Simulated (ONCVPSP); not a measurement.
Transferability test, ONCV potential for argon

ONCVPSP 4.0.1 input, shortened (lines: element, Z, core and valence counts, functional; n l f; lmax; l rc ep ncon nbas qcut; lloc lpopt rc5 dvloc0; l nproj debl; icmod fcfact rcfact), PBEsol, scalar-relativistic:

```
  Ar 18.00    3    2  -116133      upf
    1    0    2.00
    2    0    2.00
    2    1    6.00
    3    0    2.00
    3    1    6.00
    2
    0    1.30    0.00    3    7    6.10
    1    1.15    0.00    4    7    6.60
    2    1.15    0.25    4    8    9.60
    1    5    1.15    0.00
    0    3    0.80
    1    0    1.60
    2    2    1.80
    3    2.75    1.70
```

In the s channel the program set the typed energies aside and used -0.889, 0.250, 1.050 Ha.

Energies are relative to the spin-unpolarised reference configuration 3s2 3p6; without spin polarisation the order of configurations can differ from experiment.

| valence configuration | charge | ΔE all-electron (eV) | error AE − PS (meV) |
| --- | --- | --- | --- |
| 3s2 3p5 | +1 | 16.014 | +2.1 |
| 3s2 3p4 | +2 | 44.618 | +16 |
| 3s2 3p3 | +3 | 87.140 | +50 |
| 3s1 3p6 | +1 | 30.580 | -1.5 |

Run time: the ONCVPSP run behind this took 5.4 s (wall time) on one thread (processor not recorded).
